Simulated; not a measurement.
Two isomers of CH8O2Si2: A = `C[SiH](O)O[SiH3]`, B = `OC(O)[SiH2][SiH3]`.

Gas-phase electronic energies from the program, PBE0-D4/def2-TZVP geometries. CCSD(T)/CBS is the MP2 limit (def2-TZVPP, def2-QZVPP) plus CCSD(T) − MP2 in def2-TZVPP, frozen cores. DFT in def2-TZVPP. B3LYP here is the variant with VWN-RPA as its local correlation; programs differ in this. Each species was taken in one conformer, which may not be the lowest.

A:

```xyz
13

C     0.5319   -0.4131    1.8017
Si    0.9981   -0.3343    0.0146
O     1.7533    1.1098   -0.2022
O    -0.3234   -0.4567   -0.9439
Si   -1.7501    0.2330   -1.3412
H     1.4217   -0.3669    2.4338
H     0.0002   -1.3411    2.0242
H    -0.1164    0.4256    2.0684
H     1.8884   -1.4471   -0.4020
H     2.1705    1.2745   -1.0485
H    -2.4296    0.7707   -0.1317
H    -2.6113   -0.7989   -1.9696
H    -1.5333    1.3445   -2.3037
```

B:

```xyz
13

O     1.098   -1.265    0.968
C     1.226    0.042    0.456
O     2.486    0.263   -0.116
Si   -0.096    0.419   -0.878
Si   -2.224    0.131    0.052
H     1.181   -1.883    0.234
H     1.074    0.686    1.333
H     3.154    0.154    0.571
H     0.114   -0.560   -1.983
H     0.069    1.799   -1.409
H    -3.273    0.539   -0.921
H    -2.365    0.967    1.275
H    -2.445   -1.293    0.419
```

Q: Which isomer does CCSD(T)/CBS put lower? Give the gap. (An estimate is asked.)

A: The calculation gave: A, by 115.8 kcal/mol.

Q: Give E(B) − E(A) in kcal/mol with ωB97M-V, HF/def2-TZVPP, r2SCAN-D4, PBE-D4, B3LYP, B2PLYP, B3LYP-D4. (Estimate.)

A: The calculation gave: ωB97M-V 114.4, HF/def2-TZVPP 123.5, r2SCAN-D4 112.5, PBE-D4 101.5, B3LYP 112.8, B2PLYP 116.2, B3LYP-D4 113.0. None reverses the order clearly.

Largest T1 diagnostic: 0.013.

In def2-TZVPP, CCSD(T) changes the Hartree–Fock value by −9.4 kcal/mol (the triples alone add −1.8 kcal/mol) and MP2 changes it by −3.6 kcal/mol. From PBE to PBE0 (25 % exact exchange), in def2-TZVPP and without D4, E(B) − E(A) moves by +5.4 kcal/mol.

Wall-clock times of runs on species here (13 atoms): PBE-D4/def2-TZVPP single point (2 runs), 1.9 to 3.5 s each on 2 to 4 threads, plus one NVIDIA H100 GPU for one of the runs; CCSD(T)/def2-TZVPP single point (2 runs), 6.5 s to 5.5 min each on 2 to 4 threads, plus one NVIDIA H100 GPU for one of the runs. They ran on AMD EPYC 7R13 or Arm Neoverse V1. The hosts and some GPUs were shared, so the times are rough. The program was a development build.
